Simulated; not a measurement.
A set of 12 reactions (ligand exchange), with CCSD(T)/CBS values in kJ/mol:

```json
{"reaction": "`B[SiH](F)Br` + CH₃OH → `B[SiH](F)OC` + HBr", "ΔE": "-8.6"}
{"reaction": "`CB(F)[NH][AlH2]` + `N[SiH2][SiH3]` → `[AlH2][NH][SiH2][SiH3]` + `CB(N)F`", "ΔE": "-14.9"}
{"reaction": "`[O]=[V]([OH])([F])[F]` + H–F → `[O]=[V]([F])([F])[F]` + H₂O", "ΔE": "-8.5"}
{"reaction": "`C#CBN` + H–F → `C#CBF` + NH₃", "ΔE": "3.9"}
{"reaction": "`COC([SiH3])=S` + `CC=N` → `C/C=N\\[SiH3]` + `COC=S`", "ΔE": "-42.6"}
{"reaction": "`C=C[SiH2][Si](O)(O)F` + H–F → `O[Si](O)(F)F` + `C=C[SiH3]`", "ΔE": "-163.8"}
{"reaction": "`BC(C)Cl` + `CC(C)N` → `BNC(C)C` + `CCCl`", "ΔE": "-142.8"}
{"reaction": "`[CH3][Al]([CH3])[CH2]Cl` + `OB(O)S` → `[CH3][Al]([CH3])[S]B(O)O` + `CCl`", "ΔE": "-112.5"}
{"reaction": "`[OH][GeH]([F])[SH]` + CH₃OH → `C[O][GeH]([F])[SH]` + H₂O", "ΔE": "-4.8"}
{"reaction": "`O[SiH2]I` + `C[NH][GeH3]` → `C[N]([GeH3])[SiH2]O` + HI", "ΔE": "15.6"}
{"reaction": "`FC(F)(F)OBCl` + `OCC(F)(F)F` → `FC(F)(F)COBCl` + `OC(F)(F)F`", "ΔE": "-17.1"}
{"reaction": "`C[Si]Br` + H–F → `F[Si]Br` + CH₄", "ΔE": "-177.4"}
```

Program: an electronic-structure code. Geometries: PBE0-D4/def2-TZVP. ΔE: electronic, gas phase. CBS: MP2 limit from def2 TZ/QZ plus the TZ coupled-cluster correction, frozen cores. This one scheme is used for every species. DFT in def2-TZVPP. B3LYP here is the variant with VWN-RPA as its local correlation; programs differ in this. def2 core potentials past Kr. For Br, Ge, I, V outer-core shells are correlated without core-valence functions, which leaves a few kJ/mol of doubt a bond. Scalar relativity is left out up to krypton. Each species was taken in one conformer, which may not be the lowest. Close contacts that the SMILES don't draw, and that count in the energies: Br···B 2.66 Å in `B[SiH](F)Br`; Al···F 2.01 Å in `CB(F)[NH][AlH2]`; Cl···B 2.13 Å in `BC(C)Cl`.

Question: Give the mean, mean absolute and largest difference (level minus CCSD(T)/CBS, kJ/mol) for: PBE0-D4, B3LYP-D4, ωB97X-V, ωB97M-V, B2PLYP, r2SCAN, PBE0, B3LYP, HF/def2-TZVPP, MP2/def2-TZVPP, CCSD/def2-TZVPP, HF/def2-QZVPP, MP2/def2-QZVPP, HF/CBS(def2). (Best estimate.)

Answer: The calculation gave: 
| level | mean | mean absolute | largest |
| --- | --- | --- | --- |
| PBE0-D4 | 3.0 | 5.3 | 16.3 |
| B3LYP-D4 | -3.5 | 4.8 | -12.2 |
| ωB97X-V | -2.5 | 3.7 | -11.2 |
| ωB97M-V | -1.8 | 3.7 | -10.3 |
| B2PLYP | -4.5 | 5.8 | -14.1 |
| r2SCAN | -0.7 | 5.5 | 11.8 |
| PBE0 | 2.4 | 5.0 | 14.4 |
| B3LYP | -4.8 | 7.9 | -18.3 |
| HF/def2-TZVPP | -13.1 | 16.5 | -41.9 |
| MP2/def2-TZVPP | -1.7 | 2.1 | -5.7 |
| CCSD/def2-TZVPP | -3.9 | 4.9 | -10.8 |
| HF/def2-QZVPP | -13.8 | 17.2 | -44.8 |
| MP2/def2-QZVPP | -0.7 | 2.1 | -5.0 |
| HF/CBS(def2) | -13.9 | 17.3 | -45.2 |

The largest T1 diagnostic in the set is 0.032, for `[O]=[V]([OH])([F])[F]` (customary mark 0.02).

CCSD(T)/CBS is a level of theory with its own doubt, and the functionals carry their triple-zeta basis error, so these figures describe this set and don't rank the functionals.

Wall-clock times of runs on species here (2 to 15 atoms): PBE0-D4/def2-TZVPP single point (43 runs), 0.15 to 14 s each on 2 to 4 threads, plus one NVIDIA H100 GPU for 4 of the runs; wB97X-V/def2-TZVPP single point (43 runs), 0.4 to 17 s each on 2 to 4 threads, plus one NVIDIA H100 GPU for 4 of the runs; CCSD(T)/def2-QZVPP single point (10 runs), 0.75 to 87 s each on 2 to 4 threads, plus one NVIDIA H100 GPU for one of the runs; wB97M-V/def2-TZVPP single point (43 runs), 0.55 to 24 s each on 2 to 4 threads, plus one NVIDIA H100 GPU for 4 of the runs; PBE0-D4/def2-TZVP relaxation (43 runs), 0.76 s to 1.9 min each on 2 to 4 threads, plus one NVIDIA H100 GPU for 6 of the runs; PBE0-D4/def2-TZVP vibrational analysis (34 runs), 0.8 s to 4.3 min each on 2 to 4 threads. They ran on various AMD EPYC, Arm Neoverse and Intel Xeon processors (where recorded). Some hosts and some GPUs were shared with other jobs. The program was a development build.
